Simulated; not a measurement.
The oxygen ion O4+, configuration 1s1 2s2 2p1 (not the ground configuration).

All-electron calculation, non-relativistic Kohn-Sham, PBE, spin-polarised, spherical densities, point nucleus; open shells are filled with parallel spins first. Program: a radial shooting solver on a logarithmic mesh with Libxc functionals.

Energy parts (Ry):
| part | energy |
|---|---|
| total | -96.31293 |
| kinetic | 96.15583 |
| electron-nucleus | -206.88583 |
| Hartree | 23.61944 |
| exchange-correlation | -9.20237 |

Orbitals (lengths in bohr, moments of r in powers of bohr; r(90%) holds 90 % of the orbital's charge):
[
 {"orbital": "1s up", "occ.": "1", "eigenvalue (Ry)": "-51.51912", "<1/r>": "7.930", "r(90%)": "0.339", "<r^2>": "0.04854"},
 {"orbital": "1s down", "occ.": "0", "eigenvalue (Ry)": "-48.02089", "<1/r>": "7.787", "r(90%)": "0.348", "<r^2>": "0.05107"},
 {"orbital": "2s up", "occ.": "1", "eigenvalue (Ry)": "-8.33615", "<1/r>": "1.691", "r(90%)": "1.34", "<r^2>": "0.8848"},
 {"orbital": "2s down", "occ.": "1", "eigenvalue (Ry)": "-7.94736", "<1/r>": "1.646", "r(90%)": "1.38", "<r^2>": "0.9360"},
 {"orbital": "2p up", "occ.": "1", "eigenvalue (Ry)": "-7.48228", "<1/r>": "1.664", "r(90%)": "1.25", "<r^2>": "0.7203"},
 {"orbital": "2p down", "occ.": "0", "eigenvalue (Ry)": "-6.99368", "<1/r>": "1.575", "r(90%)": "1.31", "<r^2>": "0.7950"}
]

The highest occupied level is 2p up at -101.80 eV. The configuration is held as typed, so some empty levels lie below it. The spin density at the nucleus is 161.9 e/bohr^3 (1s 161.2, 2s 0.7), a Fermi contact field of 8.49e+03 T. Summed over all electrons, <r^2> = 2.590 bohr^2, which gives a Langevin (diamagnetic) susceptibility term of -2.05 x 10^-6 cm^3/mol. Spin moment in Bohr magnetons: 2. Virial ratio -V/T = 2.00163. The electron density at the nucleus is 189.3 e/bohr^3. The density falls to 0.001 e/bohr^3 at r = 2.11 bohr.

Time and hardware: the calculation behind this took 0.07 s on one thread (processor not recorded).
